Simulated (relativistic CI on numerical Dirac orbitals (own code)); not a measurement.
**Slater and spin-orbit integrals, Sg23+**

These numbers are calculated, not measured: Dirac-Coulomb-Breit CI, KLI orbitals optimised for each configuration, model QED (radiative potential, 1s self-energy scaled to tabulated hydrogen-like ionisation energies), unscaled Slater integrals (own radial code, finite nucleus).

Slater integrals F^k, G^k are unscaled and averaged over j, outside the closed core [Xe] 4f14 5d10; ζ comes from projecting the Hamiltonian with its Breit term on Σ l·s of the shell.

- 5f3.6s2: F^2(5f,5f) = 148780, F^4(5f,5f) = 101130, F^6(5f,5f) = 76041, ζ(5f) = 11961 cm⁻¹; <r>(5f) = 0.6898, <r^2>(5f) = 0.5407 (bohr units).
- 5f5: F^2(5f,5f) = 147890, F^4(5f,5f) = 100510, F^6(5f,5f) = 75562, ζ(5f) = 11628 cm⁻¹; <r>(5f) = 0.6947, <r^2>(5f) = 0.5481 (bohr units).
- 5f4.6s: F^2(5f,5f) = 148300, F^4(5f,5f) = 100790, F^6(5f,5f) = 75779, ζ(5f) = 11794, G^3(5f,6s) = 56059 cm⁻¹; <r>(5f) = 0.6924, <r^2>(5f) = 0.5447, <r>(6s) = 0.9087, <r^2>(6s) = 0.9152 (bohr units).

Averages of the first 10 configurations, taken without configuration mixing, which lowers the lowest level and can move excited configurations by several eV; other configurations of the list can lie among them:

```csv
Configuration,Parity,States,Average energy above the lowest level (eV)
5f3.6s2,odd,364,12.9
5f5,odd,2002,42.4
5f4.6s,even,2002,26.4
5f3.6s.6p,even,4368,85.6
5f2.6s2.6p,odd,546,72.5
5f2.6s.6p2,even,2730,147.6
5f2.6s2.5g,even,1638,187.3
5f2.6s2.6d,even,910,158.5
5f.6s2.6p.6d,even,840,221.2
5f2.6s2.7s,even,182,217.6
```

The calculation behind this took 1.7 s of wall time on one thread of Intel Xeon 6975P-C (Granite Rapids). The host was shared, so the time is rough.
